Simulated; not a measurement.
Species: Al23N23H52 rod of 10 cages (charge 0, multiplicity 1).

Calculation: PBE-D3(BJ)/def2-SVP. No frequencies were computed at this level.

Input:
```yaml
crystal:
  periodic: [false, false, false]
  atoms:
    - { symbol: Al, position_ang: [1.641782, -0.505414, -0.525445] }
    - { symbol: N, position_ang: [0.540927, -1.663979, 0.599295] }
    - { symbol: N, position_ang: [0.572937, 0.579149, -1.617391] }
    - { symbol: N, position_ang: [2.786679, 0.582832, 0.604347] }
    - { symbol: Al, position_ang: [-0.529665, -2.699588, -0.497496] }
    - { symbol: Al, position_ang: [-0.535903, -0.55263, -2.689974] }
    - { symbol: Al, position_ang: [-0.5248, -0.570716, 1.671156] }
    - { symbol: Al, position_ang: [-0.524858, 1.658607, -0.499782] }
    - { symbol: Al, position_ang: [1.642105, 1.650481, -2.708857] }
    - { symbol: Al, position_ang: [1.666614, 1.630636, 1.712002] }
    - { symbol: Al, position_ang: [3.86398, 1.655978, -0.504112] }
    - { symbol: N, position_ang: [-1.608671, -1.628845, -1.588871] }
    - { symbol: N, position_ang: [-1.6549, 0.584607, 0.625136] }
    - { symbol: N, position_ang: [0.591679, 0.558539, 2.796482] }
    - { symbol: N, position_ang: [0.558414, 2.741114, 0.596815] }
    - { symbol: N, position_ang: [2.745944, 2.680385, -1.587469] }
    - { symbol: Al, position_ang: [-2.740722, -0.556721, -0.517688] }
    - { symbol: Al, position_ang: [1.608775, 3.863136, -0.479989] }
    - { symbol: N, position_ang: [-1.649716, -3.83758, 0.592559] }
    - { symbol: N, position_ang: [-1.651735, -1.645258, 2.77518] }
    - { symbol: N, position_ang: [2.730243, 2.754033, 2.788685] }
    - { symbol: N, position_ang: [4.91612, 2.740101, 0.604748] }
    - { symbol: Al, position_ang: [-2.729541, -2.705048, -2.649437] }
    - { symbol: Al, position_ang: [-2.762825, -2.744544, 1.712601] }
    - { symbol: Al, position_ang: [3.851296, 3.82516, -2.688564] }
    - { symbol: Al, position_ang: [3.836351, 3.843396, 1.654189] }
    - { symbol: N, position_ang: [-3.823077, -1.6319, 0.59919] }
    - { symbol: N, position_ang: [2.769048, 4.921933, 0.605327] }
    - { symbol: Al, position_ang: [-2.720442, -4.919409, -0.515211] }
    - { symbol: Al, position_ang: [6.041817, 3.877925, -0.510182] }
    - { symbol: N, position_ang: [-3.817442, -3.806162, -1.614567] }
    - { symbol: N, position_ang: [4.945333, 4.932525, -1.608175] }
    - { symbol: Al, position_ang: [-4.940007, -2.71655, -0.47147] }
    - { symbol: Al, position_ang: [3.839139, 6.021968, -0.470232] }
    - { symbol: N, position_ang: [-3.838652, -3.830832, 2.811092] }
    - { symbol: N, position_ang: [4.934475, 4.94466, 2.79381] }
    - { symbol: N, position_ang: [-3.806902, -5.985996, 0.579589] }
    - { symbol: N, position_ang: [7.125141, 4.902053, 0.606996] }
    - { symbol: Al, position_ang: [-4.919295, -4.956744, -2.680751] }
    - { symbol: Al, position_ang: [-4.921491, -4.913477, 1.679584] }
    - { symbol: Al, position_ang: [6.024448, 6.038257, 1.690891] }
    - { symbol: N, position_ang: [-6.040435, -3.835253, 0.578141] }
    - { symbol: N, position_ang: [4.916978, 7.101015, 0.593454] }
    - { symbol: Al, position_ang: [-4.924366, -7.134684, -0.483618] }
    - { symbol: N, position_ang: [-5.995531, -6.011408, -1.557903] }
    - { symbol: Al, position_ang: [-7.131864, -4.911445, -0.485485] }
    - { symbol: H, position_ang: [2.542266, -1.461917, -1.405454] }
    - { symbol: H, position_ang: [1.162031, -2.207083, 1.220088] }
    - { symbol: H, position_ang: [3.368278, -0.068049, 1.192922] }
    - { symbol: H, position_ang: [0.38208, -3.638466, -1.389647] }
    - { symbol: H, position_ang: [0.3456, -1.45315, -3.586194] }
    - { symbol: H, position_ang: [-1.440179, 0.362904, -3.569793] }
    - { symbol: H, position_ang: [-1.454224, 2.531493, -1.380103] }
    - { symbol: H, position_ang: [2.523655, 0.720287, -3.566639] }
    - { symbol: H, position_ang: [0.749578, 2.556356, -3.618548] }
    - { symbol: H, position_ang: [4.780773, 0.759261, -1.373381] }
    - { symbol: H, position_ang: [-2.253819, 1.173902, 1.215532] }
    - { symbol: H, position_ang: [-0.063558, 1.149878, 3.442784] }
    - { symbol: H, position_ang: [1.159697, -0.046743, 3.40587] }
    - { symbol: H, position_ang: [-0.095815, 3.373142, 1.222641] }
    - { symbol: H, position_ang: [-3.638135, 0.349505, -1.404824] }
    - { symbol: H, position_ang: [0.760623, 4.784309, -1.401452] }
    - { symbol: H, position_ang: [-1.035349, -4.445717, 1.205031] }
    - { symbol: H, position_ang: [-2.247526, -1.010412, 3.390632] }
    - { symbol: H, position_ang: [-1.036942, -2.269993, 3.381048] }
    - { symbol: H, position_ang: [2.134952, 3.363824, 3.403034] }
    - { symbol: H, position_ang: [3.368295, 2.114468, 3.407026] }
    - { symbol: H, position_ang: [5.589861, 2.116404, 1.233753] }
    - { symbol: H, position_ang: [-1.794235, -3.62203, -3.586678] }
    - { symbol: H, position_ang: [-3.646138, -1.818723, -3.587627] }
    - { symbol: H, position_ang: [4.72333, 2.971445, -3.59834] }
    - { symbol: H, position_ang: [2.904772, 4.742602, -3.572505] }
    - { symbol: H, position_ang: [-4.452866, -1.034356, 1.204931] }
    - { symbol: H, position_ang: [2.129866, 5.550473, 1.210103] }
    - { symbol: H, position_ang: [-1.835516, -5.803779, -1.385255] }
    - { symbol: H, position_ang: [6.915036, 2.945414, -1.401776] }
    - { symbol: H, position_ang: [5.549506, 5.535762, -2.219396] }
    - { symbol: H, position_ang: [-5.825986, -1.819232, -1.371217] }
    - { symbol: H, position_ang: [2.903423, 6.932626, -1.413195] }
    - { symbol: H, position_ang: [-4.439947, -3.213844, 3.400829] }
    - { symbol: H, position_ang: [-3.20813, -4.432407, 3.384465] }
    - { symbol: H, position_ang: [4.311845, 5.558379, 3.419395] }
    - { symbol: H, position_ang: [5.50698, 4.313431, 3.393183] }
    - { symbol: H, position_ang: [-3.225463, -6.628322, 1.225505] }
    - { symbol: H, position_ang: [7.737107, 4.288251, 1.219368] }
    - { symbol: H, position_ang: [7.714985, 5.565362, -0.069758] }
    - { symbol: H, position_ang: [-4.022523, -5.838224, -3.612487] }
    - { symbol: H, position_ang: [-5.866935, -4.001474, -3.554891] }
    - { symbol: H, position_ang: [-5.852112, -5.841593, 2.616065] }
    - { symbol: H, position_ang: [6.91614, 6.928144, 2.598781] }
    - { symbol: H, position_ang: [-6.566533, -3.22501, 1.223767] }
    - { symbol: H, position_ang: [4.324323, 7.722976, 1.169632] }
    - { symbol: H, position_ang: [5.527188, 7.724009, 0.008948] }
    - { symbol: H, position_ang: [-4.048917, -8.012629, -1.403951] }
    - { symbol: H, position_ang: [-5.827246, -8.019356, 0.436298] }
    - { symbol: H, position_ang: [-6.659915, -6.609469, -2.196622] }
    - { symbol: H, position_ang: [-8.000279, -4.043644, -1.391766] }
    - { symbol: H, position_ang: [-8.009154, -5.855095, 0.400795] }
basis:
  gaussian: { orbitals: def2-svp }
hamiltonian:
  xc: pbe
  dispersion: d3bj
relax:
  max_steps: 150
  f_tol: 0.02
scf:
  lower_state_search: "off"
```

Output:

```
[...]
relax step  28: F+E_penalty+E_count = -186711.64909997 eV  Δ(F+E_penalty+E_count) = -5.704e-2 eV  max|allowed force component| = 2.256e-1 eV/Å  Δτ_max = 0.1935 Å  (20 SCF iters, accepted)
these checks for a lower state are left out or cut short: stability, starts, cluster_reference, orbital_swaps, neighbouring_geometries, increment
11411 factors; their error is unknown
mean field evaluation 224: about -186705.4849 eV, gradient 1.0e-3 eV
mean field -186705.48488466 eV, -6861.3000159882 hartree, gradient 5.3e-6 eV, S^2 0.000000; 0 other end points of the search recorded, 0 dependent functions left out
reference -186705.48503438 eV, -6861.3000214903 hartree; 256, 256 occupied and 740, 740 virtual orbitals, 11411 factors
relax step  29: F+E_penalty+E_count = -186711.67367109 eV  Δ(F+E_penalty+E_count) = -2.457e-2 eV  max|allowed force component| = 2.025e-1 eV/Å  Δτ_max = 0.1960 Å  (20 SCF iters, accepted)
these checks for a lower state are left out or cut short: stability, starts, cluster_reference, orbital_swaps, neighbouring_geometries, increment
11411 factors; their error is unknown
mean field -186705.40366346 eV, -6861.2970311642 hartree, gradient 5.3e-6 eV, S^2 0.000000; 0 other end points of the search recorded, 0 dependent functions left out
reference -186705.40381298 eV, -6861.2970366591 hartree; 256, 256 occupied and 740, 740 virtual orbitals, 11411 factors
relax step  30: F+E_penalty+E_count = -186711.60115430 eV  Δ(F+E_penalty+E_count) = +7.252e-2 eV  max|allowed force component| = 7.094e-1 eV/Å  Δτ_max = 0.2000 Å  (21 SCF iters, rejected (line search))
these checks for a lower state are left out or cut short: stability, starts, cluster_reference, orbital_swaps, neighbouring_geometries, increment
11411 factors; their error is unknown
mean field -186705.50301243 eV, -6861.3006821717 hartree, gradient 4.5e-6 eV, S^2 0.000000; 0 other end points of the search recorded, 0 dependent functions left out
reference -186705.50316212 eV, -6861.3006876725 hartree; 256, 256 occupied and 740, 740 virtual orbitals, 11411 factors
relax step  31: F+E_penalty+E_count = -186711.69396862 eV  Δ(F+E_penalty+E_count) = -2.030e-2 eV  max|allowed force component| = 6.013e-2 eV/Å  Δτ_max = 0.0978 Å  (22 SCF iters, accepted)
these checks for a lower state are left out or cut short: stability, starts, cluster_reference, orbital_swaps, neighbouring_geometries, increment
11411 factors; their error is unknown
mean field -186705.49763129 eV, -6861.3004844182 hartree, gradient 4.7e-6 eV, S^2 0.000000; 0 other end points of the search recorded, 0 dependent functions left out
reference -186705.49778096 eV, -6861.3004899184 hartree; 256, 256 occupied and 740, 740 virtual orbitals, 11411 factors
relax step  32: F+E_penalty+E_count = -186711.69156410 eV  Δ(F+E_penalty+E_count) = +2.405e-3 eV  max|allowed force component| = 1.285e-1 eV/Å  Δτ_max = 0.1000 Å  (21 SCF iters, rejected (line search))
these checks for a lower state are left out or cut short: stability, starts, cluster_reference, orbital_swaps, neighbouring_geometries, increment
11411 factors; their error is unknown
mean field -186705.50558996 eV, -6861.3007768941 hartree, gradient 4.6e-6 eV, S^2 0.000000; 0 other end points of the search recorded, 0 dependent functions left out
reference -186705.50573965 eV, -6861.3007823950 hartree; 256, 256 occupied and 740, 740 virtual orbitals, 11411 factors
relax step  33: F+E_penalty+E_count = -186711.69853186 eV  Δ(F+E_penalty+E_count) = -4.563e-3 eV  max|allowed force component| = 1.647e-2 eV/Å  Δτ_max = 0.0490 Å  (22 SCF iters, accepted)
Total energy: -186711.69868155 eV, -6861.5283688121 hartree
Atom 0 at     1.620040    -0.566058    -0.844376 Å, force    -0.002684     0.002070     0.011873 eV/Å
Atom 1 at     0.586260    -1.610051     0.471490 Å, force    -0.003361    -0.003053    -0.001050 eV/Å
Atom 2 at     0.438594     0.694887    -1.667720 Å, force    -0.002719    -0.009906    -0.007279 eV/Å
Atom 3 at     2.626072     0.654805     0.606167 Å, force    -0.001237    -0.006229     0.002540 eV/Å
Atom 4 at    -0.491341    -2.877631    -0.662842 Å, force     0.005140     0.008624    -0.002388 eV/Å
Atom 5 at    -0.355974    -0.778885    -2.681791 Å, force     0.000408     0.003937     0.000040 eV/Å
Atom 6 at    -0.585759    -0.572636     1.478473 Å, force     0.001533    -0.002075     0.007031 eV/Å
Atom 7 at    -0.758594     1.782653    -0.688826 Å, force    -0.001303    -0.005222     0.006867 eV/Å
Atom 8 at     1.435085     1.945701    -2.681121 Å, force     0.001466    -0.000350    -0.006636 eV/Å
Atom 9 at     1.495470     1.787472     1.508089 Å, force    -0.003839     0.009314    -0.000705 eV/Å
Atom 10 at     3.885603     1.516738    -0.552097 Å, force     0.007540    -0.003229    -0.012245 eV/Å
Atom 11 at    -1.630926    -1.719518    -1.631847 Å, force     0.000323    -0.002457    -0.003715 eV/Å
Atom 12 at    -1.663741     0.515472     0.475931 Å, force     0.004112    -0.003659    -0.005053 eV/Å
Atom 13 at     0.438473     0.648179     2.690251 Å, force    -0.008873    -0.005017    -0.003275 eV/Å
Atom 14 at     0.505886     2.889774     0.413175 Å, force    -0.005959    -0.006529    -0.007875 eV/Å
Atom 15 at     2.874979     2.694341    -1.589858 Å, force    -0.006735    -0.005341    -0.004876 eV/Å
Atom 16 at    -2.970691    -0.592254    -0.816668 Å, force     0.001875    -0.000982    -0.001209 eV/Å
Atom 17 at     1.545914     4.001449    -0.895680 Å, force     0.016465     0.001193     0.005408 eV/Å
Atom 18 at    -1.693397    -3.830535     0.547705 Å, force    -0.003583    -0.000977     0.000948 eV/Å
Atom 19 at    -1.654816    -1.660764     2.686003 Å, force     0.003261     0.001679    -0.000890 eV/Å
Atom 20 at     2.544016     2.999997     2.688762 Å, force     0.001686    -0.000224     0.000910 eV/Å
Atom 21 at     4.937799     2.746139     0.720372 Å, force    -0.000726     0.010870    -0.000866 eV/Å
Atom 22 at    -3.070048    -2.615853    -2.634567 Å, force     0.003837     0.001463    -0.000904 eV/Å
Atom 23 at    -2.853118    -2.801187     1.557273 Å, force     0.006094    -0.000559    -0.001961 eV/Å
Atom 24 at     3.905750     3.841992    -2.667107 Å, force    -0.001213    -0.005592     0.012782 eV/Å
Atom 25 at     3.804559     3.965639     1.547158 Å, force    -0.005909     0.000154     0.002988 eV/Å
Atom 26 at    -3.911012    -1.695984     0.514118 Å, force    -0.004336    -0.001785     0.001465 eV/Å
Atom 27 at     2.936649     5.038444     0.335236 Å, force    -0.007181    -0.001549    -0.011076 eV/Å
Atom 28 at    -2.767989    -5.079753    -0.623840 Å, force     0.004778     0.002385     0.002012 eV/Å
Atom 29 at     6.291040     3.523767    -0.395086 Å, force    -0.001654    -0.005517     0.005275 eV/Å
Atom 30 at    -3.928470    -3.940030    -1.567109 Å, force     0.000707    -0.001360     0.000482 eV/Å
Atom 31 at     5.329517     4.662021    -1.549270 Å, force    -0.005224     0.004354    -0.010970 eV/Å
Atom 32 at    -5.156738    -2.865157    -0.578926 Å, force     0.001392     0.002673    -0.001583 eV/Å
Atom 33 at     4.040608     5.992314    -0.934856 Å, force    -0.006825     0.008586     0.000422 eV/Å
Atom 34 at    -3.848213    -3.887258     2.771533 Å, force    -0.004696    -0.001881     0.000749 eV/Å
Atom 35 at     4.891327     5.067039     2.768259 Å, force     0.009494     0.002005    -0.000631 eV/Å
Atom 36 at    -3.827697    -6.134901     0.588270 Å, force    -0.001301    -0.000539     0.002363 eV/Å
Atom 37 at     7.284402     4.752793     0.866787 Å, force     0.002303    -0.009191    -0.005548 eV/Å
Atom 38 at    -4.991970    -5.095002    -2.777247 Å, force     0.001115     0.000438     0.000891 eV/Å
Atom 39 at    -5.023020    -5.243676     1.752692 Å, force     0.000001     0.001695     0.001376 eV/Å
Atom 40 at     6.281145     6.095014     1.821869 Å, force     0.002343    -0.000218     0.010144 eV/Å
Atom 41 at    -6.028150    -4.097012     0.644806 Å, force    -0.002334     0.000416    -0.001292 eV/Å
Atom 42 at     5.311886     6.988328     0.456592 Å, force     0.001479     0.009153     0.000850 eV/Å
Atom 43 at    -4.902461    -7.445894    -0.501917 Å, force    -0.001151    -0.001448     0.001957 eV/Å
Atom 44 at    -6.000485    -6.219145    -1.523717 Å, force    -0.000482     0.001442    -0.002071 eV/Å
Atom 45 at    -7.274506    -5.260340    -0.422638 Å, force     0.000578     0.002579    -0.000398 eV/Å
Atom 46 at     3.075694    -0.901222    -1.456722 Å, force     0.012869     0.000008    -0.004707 eV/Å
Atom 47 at     1.231704    -2.199199     1.021544 Å, force     0.000866     0.002578     0.000777 eV/Å
Atom 48 at     3.095571    -0.063911     1.179144 Å, force     0.002013     0.002551    -0.005585 eV/Å
Atom 49 at     0.532679    -3.965501    -1.224292 Å, force    -0.001807    -0.001356     0.001391 eV/Å
Atom 50 at     0.976537    -1.730571    -2.209717 Å, force    -0.011798     0.004702    -0.001411 eV/Å
Atom 51 at    -0.575086    -0.507738    -4.233295 Å, force     0.001094    -0.002546    -0.000599 eV/Å
Atom 52 at    -1.793291     2.814184    -1.321456 Å, force     0.000243     0.001723     0.001807 eV/Å
Atom 53 at     1.799457     1.707394    -4.213657 Å, force    -0.000969    -0.000107     0.001584 eV/Å
Atom 54 at     0.550658     3.359583    -2.362773 Å, force     0.008616    -0.005796     0.001771 eV/Å
Atom 55 at     5.141712     0.751732    -1.186013 Å, force    -0.001263     0.002502    -0.002220 eV/Å
Atom 56 at    -2.377349     1.051312     0.996429 Å, force    -0.000622     0.002566     0.003476 eV/Å
Atom 57 at    -0.237710     1.173869     3.265607 Å, force    -0.001836    -0.000036     0.003106 eV/Å
Atom 58 at     1.027838     0.129962     3.360575 Å, force     0.004388     0.001168     0.000111 eV/Å
Atom 59 at    -0.096965     3.580266     0.889296 Å, force     0.002585     0.001947     0.002487 eV/Å
Atom 60 at    -3.670472     0.780772    -1.265159 Å, force     0.000580    -0.001226    -0.004549 eV/Å
Atom 61 at     0.692200     5.364224    -1.047325 Å, force     0.005443    -0.000867     0.010398 eV/Å
Atom 62 at    -1.106738    -4.482605     1.094426 Å, force     0.000086     0.000015     0.000430 eV/Å
Atom 63 at    -2.219723    -1.085771     3.330182 Å, force    -0.000695     0.001226    -0.000074 eV/Å
Atom 64 at    -1.093030    -2.277469     3.293182 Å, force    -0.002193    -0.001704     0.000532 eV/Å
Atom 65 at     1.907252     3.652241     3.173823 Å, force     0.000902    -0.000670     0.002335 eV/Å
Atom 66 at     3.024115     2.479513     3.439341 Å, force     0.000123    -0.001986     0.000359 eV/Å
Atom 67 at     5.389411     2.074098     1.361926 Å, force     0.002848    -0.004873    -0.001790 eV/Å
Atom 68 at    -2.770295    -2.868817    -4.178355 Å, force     0.000438    -0.002804     0.001541 eV/Å
Atom 69 at    -4.084189    -1.341988    -2.208746 Å, force    -0.001325     0.003861    -0.000584 eV/Å
Atom 70 at     4.408204     3.577613    -4.150538 Å, force     0.005146     0.000241    -0.009715 eV/Å
Atom 71 at     2.956203     5.221582    -2.397132 Å, force     0.000748     0.002213     0.009109 eV/Å
Atom 72 at    -4.546530    -1.075628     1.041114 Å, force     0.001559     0.001662    -0.001963 eV/Å
Atom 73 at     2.279144     5.725061     0.737727 Å, force     0.001312     0.002642     0.004434 eV/Å
Atom 74 at    -1.650971    -5.914064    -1.404994 Å, force    -0.001374    -0.002389     0.000112 eV/Å
Atom 75 at     7.455588     2.601983    -0.971988 Å, force     0.001122     0.003036     0.001872 eV/Å
Atom 76 at     5.978012     5.074028    -2.241856 Å, force    -0.002948    -0.002446     0.002175 eV/Å
Atom 77 at    -6.288625    -1.878276    -1.122040 Å, force     0.000412    -0.000531    -0.002175 eV/Å
Atom 78 at     3.691168     7.395352    -1.622517 Å, force    -0.000439     0.001121     0.001120 eV/Å
Atom 79 at    -4.519415    -3.385608     3.372834 Å, force     0.000312     0.002330    -0.000887 eV/Å
Atom 80 at    -3.283807    -4.451279     3.424857 Å, force     0.000594     0.001910    -0.000031 eV/Å
Atom 81 at     4.305129     5.745857     3.281994 Å, force    -0.002861    -0.002663     0.003407 eV/Å
Atom 82 at     5.340963     4.514697     3.516650 Å, force    -0.002642    -0.000735     0.000311 eV/Å
Atom 83 at    -3.209343    -6.777746     1.111709 Å, force    -0.000532     0.001574    -0.000261 eV/Å
Atom 84 at     7.840706     4.157161     1.502191 Å, force    -0.001331     0.001769    -0.000963 eV/Å
Atom 85 at     8.014369     5.205767     0.290486 Å, force    -0.000076     0.002579     0.001127 eV/Å
Atom 86 at    -3.979872    -6.022948    -3.625450 Å, force    -0.002994    -0.000489    -0.000321 eV/Å
Atom 87 at    -5.995129    -4.104208    -3.572916 Å, force    -0.000245     0.000794     0.000192 eV/Å
Atom 88 at    -5.651165    -6.008017     3.012338 Å, force    -0.001425     0.001605     0.000397 eV/Å
Atom 89 at     7.131693     6.939174     2.878345 Å, force    -0.006430     0.001645    -0.007221 eV/Å
Atom 90 at    -6.710420    -3.549434     1.197290 Å, force     0.000657     0.000368    -0.000245 eV/Å
Atom 91 at     4.703650     7.740184     0.820300 Å, force    -0.001853    -0.004350    -0.003590 eV/Å
Atom 92 at     5.939436     7.507600    -0.180013 Å, force    -0.003333    -0.000808     0.003142 eV/Å
Atom 93 at    -3.860129    -8.284532    -1.401794 Å, force     0.001269     0.000672     0.000477 eV/Å
Atom 94 at    -5.760716    -8.273629     0.593420 Å, force    -0.000065    -0.000431    -0.000609 eV/Å
Atom 95 at    -6.573358    -6.819400    -2.145507 Å, force     0.000272    -0.000901     0.002445 eV/Å
Atom 96 at    -8.264091    -4.310701    -1.268364 Å, force    -0.001360    -0.001996     0.000178 eV/Å
Atom 97 at    -7.950500    -6.222181     0.693512 Å, force     0.001312     0.000561     0.002025 eV/Å
Dipole moment:     6.542576     6.072726     6.984348 e Å
Checks for a lower state left out: stability, starts, cluster_reference, orbital_swaps, neighbouring_geometries, increment
```

Cost: roughly 2.4 core-hours.
